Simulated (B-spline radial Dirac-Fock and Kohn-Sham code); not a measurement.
# Electron momentum distribution of Fm³⁹⁺: Compton profiles

System: Fm³⁹⁺, [Kr] 4d10 4f14 5s1.

The run's input, task.json:

```json
{"items": [{
  "Z": 100,
  "q": 39,
  "cfg": [[1, 0, 2], [2, 0, 2], [2, 1, 6], [3, 0, 2], [3, 1, 6], [3, 2, 10], [4, 0, 2], [4, 1, 6], [4, 2, 10], [4, 3, 14], [5, 0, 1]],
  "A": 257,
  "rrms": 5.8852,
  "do": ["scatter"],
  "s": [0.0, 0.05, 0.1, 0.15, 0.2, 0.25, 0.3, 0.35, 0.4, 0.45, 0.5, 0.6, 0.7, 0.8, 0.9, 1.0, 1.1, 1.2, 1.4, 1.6, 1.8, 2.0, 2.5, 3.0, 3.5, 4.0, 5.0, 6.0],
  "pz": [0, 0.1, 0.2, 0.3, 0.4, 0.5, 0.6, 0.8, 1.0, 1.2, 1.4, 1.6, 1.8, 2.0, 2.5, 3.0, 4.0, 5.0, 7.0, 10.0, 15.0, 20.0, 30.0, 40.0, 60.0, 100.0],
  "hv_scatter": [2000, 8047.8, 10000, 17479.3, 100000, 200000, 500000, 1000000]
}]}
```

Command: `python xray_run.py task.json out`

Model: the impulse approximation on Dirac-Fock orbitals of the configuration average with a finite nucleus. Program: a radial atomic solver. pz is in atomic units of momentum; subshell profiles are per electron, for a selection of subshells; open shells are spread over both j values by their weights.

```
 pz   J total  J 1s1/2   J 3p1/2   J 3d5/2   J 5s1/2
  0     2.469  0.00647    0.0297    0.0227     0.165
0.4     2.463  0.00647    0.0297    0.0227     0.161
0.5     2.459  0.00647    0.0297    0.0227     0.158
0.6     2.455  0.00647    0.0297    0.0227     0.155
0.8     2.444  0.00647    0.0297    0.0227     0.148
  1     2.431  0.00647    0.0297    0.0227     0.139
1.2     2.416  0.00647    0.0297    0.0227     0.129
1.4     2.399  0.00646    0.0297    0.0227     0.119
1.6     2.380  0.00646    0.0297    0.0227     0.108
1.8     2.360  0.00646    0.0297    0.0227    0.0962
  2     2.340  0.00646    0.0297    0.0227    0.0853
2.5     2.286  0.00646    0.0297    0.0227    0.0608
  3     2.232  0.00645    0.0296    0.0227    0.0427
  4     2.119  0.00645    0.0295    0.0226    0.0265
  5     1.989  0.00643    0.0291    0.0226    0.0247
  7     1.655  0.00640    0.0277    0.0224    0.0180
 10     1.131  0.00633    0.0237    0.0215   0.00460
 15    0.5977  0.00617    0.0140    0.0175   0.00303
 20    0.3469  0.00594   0.00621    0.0118  0.000814
 30    0.1433  0.00538   0.00127   0.00383  0.000355
 40   0.07048  0.00471   0.00106   0.00107  0.000163
 60   0.02367  0.00337  0.000651  9.43e-05  1.51e-05
100  0.005930  0.00154  0.000119  2.10e-06  9.35e-06
```

J(0) = 2.469. The 4f7/2 subshell gives the largest part, 13 %.

Mean momentum ⟨p⟩ by subshell (a.u.): 1s1/2 132, 2s1/2 46.8, 2p1/2 60.3, 2p3/2 45.7, 3s1/2 22.9, 3p1/2 27.1, 3p3/2 22.8, 3d3/2 27.3, 3d5/2 26.1, 4s1/2 12.4, 4p1/2 14.0, 4p3/2 12.3, 4d3/2 14.0, 4d5/2 13.5, 4f5/2 15.0, 4f7/2 14.8, 5s1/2 7.58.

Values without a named source are computed, but for edge energies of neutral atoms, which are taken from tables.
